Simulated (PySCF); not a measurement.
**29Si chemical shifts**

[PySCF 2.14.0 with density-fitted response routines: GFN2-xTB structure; shielding tensors at PBE0/pcSseg-1 (GIAO); one conformer; gas phase; no relativistic terms; fast rotation and ring inversion assumed for equivalent nuclei]

Shieldings were converted by a linear fit to measured shifts: 29Si: δ = 279.94 − 0.822σ (rms 8.9 ppm, 72 shifts, 25.8 ppm with the 6 outliers that the fit left out vs TMS, solution or neat liquid). Occasional misses reach two or three times the rms, and more in compound classes unlike the fitted ones.

Task: Give the 29Si shifts of `CNC[C@@H]([SiH3])[Si@H](N)F`, `CC(=O)[SiH2][Si]([SiH3])([SiH3])Cl`, `C=N[Si@@](Cl)(C#CC)C(=C)C`, `C=C(C)/C(=C/O[SiH3])[C@@H](C)Cl`.

Result: 
```csv
compound,environment,δ (ppm)
[CH3:1][NH:2][CH2:3][C@@H:4]([SiH3:5])[Si@H:6]([NH2:7])[F:8],"Si6: silicon bonded to C, F, N, H",-9.5
[CH3:1][NH:2][CH2:3][C@@H:4]([SiH3:5])[Si@H:6]([NH2:7])[F:8],"Si5: silicon bonded to C, 3 H",-70.1
[CH3:1][C:2](=[O:3])[SiH2:4][Si:5]([SiH3:6])([SiH3:7])[Cl:8],"Si5: silicon bonded to Cl, 3 Si",-22.2
[CH3:1][C:2](=[O:3])[SiH2:4][Si:5]([SiH3:6])([SiH3:7])[Cl:8],"Si4: silicon bonded to C, Si, 2 H",-54.3
[CH3:1][C:2](=[O:3])[SiH2:4][Si:5]([SiH3:6])([SiH3:7])[Cl:8],"Si6/7: silicon bonded to Si, 3 H (×2)",-85.8
C=N[Si@@](Cl)(C#CC)C(=C)C,"silicon bonded to 2 C, Cl, N",-36.0
C=C(C)/C(=C/O[SiH3])[C@@H](C)Cl,"silicon bonded to O, 3 H",-35.4
```

Task: Order these by 29Si shift, lowest first.
A. ClCC[SiH2]c1ccccn1
B. O=C(O)C1=C[C@H]1[SiH2]CCF
C. C=C[C@]1(OC)C=C(F)[SiH2]O1

Result: A (-49.2 ppm, silicon bonded to 2 C, 2 H), B (-37.3 ppm, silicon bonded to 2 C, 2 H), C (-24.9 ppm, silicon bonded to C, O, 2 H, in a 5-membered ring).

Cost: 7 timed runs behind this (PBE0/pcSseg-1 NMR shielding; inputs of 19 to 23 atoms) took 53 s to 2.1 min of wall time each (median 85 s), on one thread of Arm Neoverse N1 or Arm Neoverse V1. The hosts were shared, so the times are rough.
